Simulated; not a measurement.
Results of a calculation; reference values are marked as such.
Rf3.5+, configuration [Hg] 5f14 7s(up 0.5, down 0.5) 6p(up 2.75, down 2.75) (fractional occupations, a model configuration).

Level of theory: scalar-relativistic Kohn-Sham, BLYP, spin-polarised, spherical densities, finite nucleus; Fermi nuclear charge, rms radius 5.95 fm (estimated from 0.836 A^(1/3) + 0.57 fm) (a radial shooting solver on a logarithmic mesh with Libxc functionals).

Energy parts (eV):
part                       energy
total                 -1046538.22
kinetic                1308949.50
electron-nucleus      -2717484.04
Hartree                 378129.36
exchange-correlation    -16133.04

Orbitals (lengths in bohr, moments of r in powers of bohr):
| orbital | occ. | eigenvalue (eV) | <1/r> | <r^4> |
|---|---|---|---|---|
| 1s | 2 | -157693.5 | 156.3 | 9.864e-08 |
| 2s | 2 | -31018.13 | 36.93 | 0.00001262 |
| 2p | 6 | -24451.12 | 28.36 | 0.00001337 |
| 3s | 2 | -8154.695 | 13.40 | 0.0004447 |
| 3p | 6 | -6380.009 | 11.05 | 0.0005947 |
| 3d | 10 | -5125.999 | 10.07 | 0.0004696 |
| 4s | 2 | -2248.102 | 5.875 | 0.008483 |
| 4p | 6 | -1671.668 | 4.963 | 0.01275 |
| 4d | 10 | -1193.748 | 4.466 | 0.01556 |
| 4f | 14 | -723.0644 | 4.123 | 0.01512 |
| 5s | 2 | -559.7671 | 2.745 | 0.1323 |
| 5p | 6 | -372.4813 | 2.303 | 0.2309 |
| 5d | 10 | -205.4962 | 1.943 | 0.4309 |
| 5f | 14 | -53.3238 | 1.418 | 2.007 |
| 6s | 2 | -112.9887 | 1.178 | 2.935 |
| 6p | 5.5 | -68.3123 | 0.9102 | 7.519 |
| 7s | 1 | -33.1420 | 0.4845 | 80.40 |

The highest occupied level is 7s at -33.142 eV. Summed over all electrons, <r^2> = 49.10 bohr^2, which gives a Langevin (diamagnetic) susceptibility term of -38.9 x 10^-6 cm^3/mol.

Run time: the run behind this took 0.38 s of wall time on one thread (processor not recorded).
